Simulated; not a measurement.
Consider the substitution at a C–Si bond: `C[Si](N)(O)F` + `[NH2][Al]([Cl])[Cl]` → `C[NH][Al]([Cl])[Cl]` + `N[SiH](O)F`.

Gas-phase electronic energies from the program, PBE0-D4/def2-TZVP geometries. CCSD(T)/CBS adds triple-zeta CCSD(T) − MP2 to the extrapolated MP2 energy (def2 sets, frozen cores). This one scheme is used for every species. Functionals use def2-TZVPP. One conformer a species, not always the lowest.

`C[Si](N)(O)F`:

```xyz
11

C     1.038   -0.532    0.919
Si   -0.096    0.375   -0.225
N    -1.627   -0.341   -0.238
O     0.391    0.423   -1.787
F    -0.096    1.907    0.271
H     0.625   -0.573    1.930
H     2.007   -0.032    0.980
H     1.199   -1.554    0.572
H    -2.057   -0.712    0.591
H    -2.296   -0.142   -0.963
H     0.913    1.182   -2.051
```

`[NH2][Al]([Cl])[Cl]`:

Z-matrix (Å, degrees):
```
N
Al 1 1.747
H 1 1.006 2 124.4
H 1 1.006 2 124.4 3 -180.0
Cl 2 2.082 1 120.1 3 -0.0
Cl 2 2.082 1 120.1 3 -180.0
```

`C[NH][Al]([Cl])[Cl]`:

Z-matrix (Å, degrees):
```
C
N 1 1.449
H 1 1.095 2 112.0
H 1 1.092 2 109.9 3 -119.2
H 1 1.095 2 112.0 3 121.5
Al 2 1.748 1 128.6 3 119.4
H 2 1.009 1 112.6 3 -60.6
Cl 6 2.083 2 119.8 1 -179.9
Cl 6 2.084 2 120.0 1 0.1
```

`N[SiH](O)F`:

```xyz
8

N    -0.577    0.459    0.929
Si    0.533   -0.044   -0.255
O    -0.110   -1.217   -1.184
F     0.857    1.282   -1.082
H    -0.535    1.392    1.307
H    -0.983   -0.191    1.581
H     1.824   -0.594    0.194
H    -1.010   -1.086   -1.490
```

| level | ΔE (kJ/mol) | difference from CCSD(T)/CBS |
| --- | --- | --- |
| LDA (SPW92) | 91.4 | -2.6 |
| revPBE-D4 | 90.7 | -3.3 |
| r2SCAN-D4 | 97.5 | 3.5 |
| B97M-V | 98.6 | 4.6 |
| r2SCANh-D4 | 97.8 | 3.8 |
| BHLYP-D4 | 92.1 | -1.9 |
| B2PLYP | 90.9 | -3.1 |
| PBE-QIDH | 94.2 | 0.2 |
| PBE | 90.1 | -3.9 |
| r2SCAN0 | 97.8 | 3.8 |
| LC-ωPBE | 96.1 | 2.1 |
| CCSD/def2-TZVPP | 91.2 | -2.8 |
| CCSD(T)/def2-TZVPP | 91.1 | -2.9 |
| MP2/def2-QZVPP | 95.5 | 1.5 |
| HF/CBS(def2) | 86.4 | -7.6 |
| MP2/CBS(def2) | 96.8 | 2.8 |
| CCSD(T)/CBS | 94.0 | 0 |

(1) What do rigid-rotor, harmonic-oscillator terms from PBE0-D4/def2-TZVP frequencies (298.15 K, 1 bar) make of the CCSD(T)/CBS value? (Best estimate.)

Largest T1 diagnostic among the species: 0.011.

Answers

(1) Computed: ΔZPE = +2.1 kJ/mol, ΔH = +94.5 kJ/mol, ΔS = 0 J/(mol·K), ΔG = +94.4 kJ/mol.

At CCSD(T), def2-SVP lies −19.3 kJ/mol from the extrapolated value and def2-TZVPP −2.9 kJ/mol. In def2-TZVPP, CCSD(T) changes the Hartree–Fock value by +4.3 kJ/mol (the triples alone add −0.1 kJ/mol) and MP2 changes it by +7.1 kJ/mol. From BLYP to BHLYP (50 % exact exchange), in def2-TZVPP and without D4, ΔE moves by +4.3 kJ/mol.

CCSD(T)/CBS has its own doubt, a few kJ/mol and more with outer-core shells, so smaller differences from it don't rank the levels.

Wall-clock times of runs on species here (6 to 11 atoms): revPBE-D4/def2-TZVPP single point (4 runs), 1 to 3.2 s each; PBE-D4/def2-TZVPP single point (4 runs), 1.2 to 3 s each; BHLYP-D4/def2-TZVPP single point (4 runs), 1.4 to 3.4 s each; B97M-V/def2-TZVPP single point (4 runs), 3.4 to 9.5 s each; MP2/def2-QZVPP single point (3 runs), 11 to 14 s each; PBE0-D4/def2-TZVP vibrational analysis (4 runs), 55 s to 1.8 min each. They ran on 2 to 4 threads of various AMD EPYC, Arm Neoverse and Intel Xeon processors (where recorded). Some hosts were shared with other jobs. The program was a development build.
